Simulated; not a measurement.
Relaxations of different proposals for one formula. CH6F2Si2, drawn as F[SiH2][C@H](F)[SiH3]. Multiplicity 1 throughout.

Atoms are numbered as in this geometry, which each start damages in one way:

```xyz
11

F      1.8848    -0.2575    -1.4562
Si     1.3910     0.6690    -0.1362
C      0.0300    -0.2193     0.7846
F      0.4863    -1.4547     1.2018
Si    -1.4467    -0.4469    -0.3359
H      0.8977     1.9721    -0.6066
H      2.5323     0.8774     0.7669
H     -0.2687     0.3814     1.6680
H     -2.5142    -1.1404     0.3997
H     -1.9337     0.8677    -0.7802
H     -1.0588    -1.2487    -1.5060
```
Charge 0, spin multiplicity 1.

Level of theory: PBE0/def2-TZVP, restricted as run.

```json
[
 {"": "A", "start": "H8 moved onto Si2", "first stationary point": "minimum", "final structure": "same bonds, stereoisomer F[SiH2][C@@H](F)[SiH3]; against B: another conformation, F–C–Si–F torsions 177° against 77°", "point group": "C1", "ΔE (kcal/mol)": "0.4"},
 {"": "B", "start": "bond F1-Si2 stretched by 1.4 A", "first stationary point": "minimum", "final structure": "same bonds", "point group": "C1", "ΔE (kcal/mol)": "0.0"},
 {"": "C", "start": "H7 moved onto Si5", "first stationary point": "minimum", "final structure": "same bonds", "point group": "C1", "ΔE (kcal/mol)": "0.0"}
]
```

ΔE is the electronic energy of the final structure above the lowest one found. Bonds are judged by distance (1.2 times the sum of covalent radii, 1.32 for bridging hydrogen, 1.5 where pieces are held stiffly; atoms across a flat four-ring of two O, N, S or halogen bridges, and doubly bridged s-block atoms, are not joined). A few starts can't show that the lowest structure is among them.
